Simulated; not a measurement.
Reactions of `CC#[C][Zn][Cl]`.

Calculated with an electronic-structure code (gas phase, PBE0-D4/def2-TZVP geometries, no zero-point term in ΔE). CCSD(T)/CBS is the MP2 limit (def2-TZVPP, def2-QZVPP) plus CCSD(T) − MP2 in def2-TZVPP, frozen cores. This one scheme is used for every species, atoms too. For atomizations the MP2-based limit and the directly extrapolated one differ by several kJ/mol either way, and by 10 to 25 for some Ge, Se and Sn compounds, so smaller differences from it don't rank the levels. Open shells (•) are unrestricted, without spin–orbit coupling. Spin–orbit coupling would lower the free atoms: a little for C, Cl. Bonds to Br, Zn are less sure, by a few kJ/mol each and by 10 to 20 or more in all where they break to atoms, as the def2 sets lack core-valence functions. Scalar relativity is left out up to krypton. One conformer a species, not always the lowest.

Q: Order these by ΔE at CCSD(T)/CBS, lowest first. (Estimate.)
A. `CC#[C][Zn][Cl]` → 3 C• + Cl• + 3 H• + Zn (atom)
B. `CC#[C][Zn][Cl]` + `C1=CN1` → `[Cl][Zn][N]1C=C1` + `C#CC`
C. `CC#[C][Zn][Cl]` + `C[SiH2]Br` → `[Cl][Zn][Br]` + `CC#C[SiH2]C`
D. `CC#[C][Zn][Cl]` + `CCO` → `CC[O][Zn][Cl]` + `C#CC`
E. `CC#[C][Zn][Cl]` + H–F → `[F][Zn][Cl]` + `C#CC`
F. `CC#[C][Zn][Cl]` + HCl → `[Cl][Zn][Cl]` + `C#CC`
G. `CC#[C][Zn][Cl]` + HBr → `[Cl][Zn][Br]` + `C#CC`

A: G (-1.04 eV), F (-0.85 eV), C (-0.44 eV), E (-0.16 eV), D (+0.19 eV), B (+0.65 eV), A (+31.78 eV).

Largest T1 diagnostic: 0.018, for `[Cl][Zn][N]1C=C1`.

Wall-clock times of runs on species here (2 to 10 atoms): CCSD(T)/def2-QZVPP single point (3 runs), 0.75 to 6.5 s each on 2 threads; PBE0-D4/def2-TZVP vibrational analysis (13 runs), 1.2 s to 3.3 min each on 2 to 4 threads. They ran on various AMD EPYC and Arm Neoverse processors (where recorded). Some hosts were shared, and the program was a development build.
